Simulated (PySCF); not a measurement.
Gas-phase reaction: 4 SbH₃ + 3 C₄H₈ (1-butene) ⇌ 4 Sb(CH₃)₃

Method: PySCF energies (xtb for GFN2) plus ideal-gas RRHO corrections (1 bar). S°(298 K) at PBE0/def2-TZVP differs from the NASA 1993 table for C₄H₈ (1-butene) (-15 J/mol/K); whether the harmonic model or the table's entry is off was not settled. † marks an energy on the PBE0/def2-TZVP geometry and frequencies; other levels use their own. All species are closed-shell singlets. B3LYP is the form with VWN-RPA correlation. Sb: scalar-relativistic def2 core potential, no spin-orbit coupling. The harmonic model lacks anharmonicity and excited electronic states, which grow with temperature; levels with a mode under 35 cm⁻¹ are left out. Internal rotation in C₄H₈ (1-butene) is treated as a harmonic vibration of one conformer, which makes the entropy rough. Soft modes under 120 cm⁻¹ make the harmonic entropy rough for Sb(CH₃)₃.

```json
[
 {"level": "B3LYP/def2-TZVP†", "ΔE electronic, kJ": "-440", "ΔH°(298 K), kJ": "-355", "ΔS°(298 K), J/K": "-378", "ΔG°(2500 K), kJ": "457"},
 {"level": "BLYP/def2-TZVP†", "ΔE electronic, kJ": "-419", "ΔH°(298 K), kJ": "-334", "ΔS°(298 K), J/K": "-378", "ΔG°(2500 K), kJ": "478"},
 {"level": "GFN2-xTB", "ΔE electronic, kJ": "-347", "ΔH°(298 K), kJ": "-238", "ΔS°(298 K), J/K": "-363", "ΔG°(2500 K), kJ": "567"},
 {"level": "PBE0/def2-SVP†", "ΔE electronic, kJ": "-429", "ΔH°(298 K), kJ": "-344", "ΔS°(298 K), J/K": "-378", "ΔG°(2500 K), kJ": "468"},
 {"level": "r2SCAN/def2-TZVP†", "ΔE electronic, kJ": "-529", "ΔH°(298 K), kJ": "-444", "ΔS°(298 K), J/K": "-378", "ΔG°(2500 K), kJ": "368"},
 {"level": "LDA/def2-TZVP†", "ΔE electronic, kJ": "-516", "ΔH°(298 K), kJ": "-431", "ΔS°(298 K), J/K": "-378", "ΔG°(2500 K), kJ": "381"},
 {"level": "ωB97M-V/def2-TZVP†", "ΔE electronic, kJ": "-514", "ΔH°(298 K), kJ": "-428", "ΔS°(298 K), J/K": "-378", "ΔG°(2500 K), kJ": "384"}
]
```
ΔH° is lowest at r2SCAN/def2-TZVP† and highest at GFN2-xTB. No reference value is set beside these.
